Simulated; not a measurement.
All-electron atom: Cm LI in [Kr] 4d10. Method: Dirac Kohn-Sham, PBE, spin-unpolarised, spherical densities, finite nucleus; Fermi nuclear charge, rms radius 5.8153 fm; computed with a radial shooting solver on a logarithmic mesh with Libxc functionals.

Normalised radial functions P(r) = r R(r) (large component), r in bohr:

```
   r/bohr * 4s1/2 (the largest magnitude, 2.24, reaches the edge; | marks zero)
0.0005878                             |  *
0.0006627                             |  *
0.0007472                             |   *
0.0008425                             |   *
0.0009499                             |   *
 0.001071                             |    *
 0.001208                             |    *
 0.001351                             |    *
 0.001523                             |    *
 0.001717                             |     *
 0.001936                             |     *
 0.002183                             |      *
 0.002461                             |      *
 0.002775                             |      *
 0.003129                             |      *
 0.003528                             |       *
 0.003977                             |       *
 0.004485                             |       *
 0.005056                             |       *
 0.005701                             |       *
 0.006428                             |      *
 0.007247                             |      *
 0.008171                             |     *
  0.00914                             |    *
  0.01031                             |   *
  0.01162                             |  *
   0.0131                             |*
  0.01477                            *|
  0.01665                           * |
  0.01878                        *    |
  0.02117                      *      |
  0.02387                    *        |
  0.02691                   *         |
  0.03035                  *          |
  0.03421                 *           |
  0.03858                  *          |
  0.04349                   *         |
  0.04904                      *      |
  0.05529                          *  |
  0.06185                             |*
  0.06973                             |     *
  0.07862                             |          *
  0.08864                             |              *
  0.09995                             |                *
   0.1127                             |               *
   0.1271                             |            *
   0.1433                             |      *
   0.1615                             *
   0.1821                    *        |
   0.2053            *                |
   0.2315     *                       |
    0.261  *                          |
   0.2943  *                          |
   0.3318     *                       |
   0.3741          *                  |
   0.4185               *             |
   0.4718                    *        |
    0.532                        *    |
   0.5998                           * |
   0.6763                            *|
   0.7625                             *
   0.8597                             *
   0.9694                             *
```

4s1/2: eigenvalue -3789.0 eV, 3 radial nodes at r = 0.0143, 0.0601, 0.161 bohr, <r> = 0.282 bohr, 90 % of the charge inside 0.400 bohr.

Timing: the calculation behind this needed 0.09 s of wall time on one thread (processor not recorded).
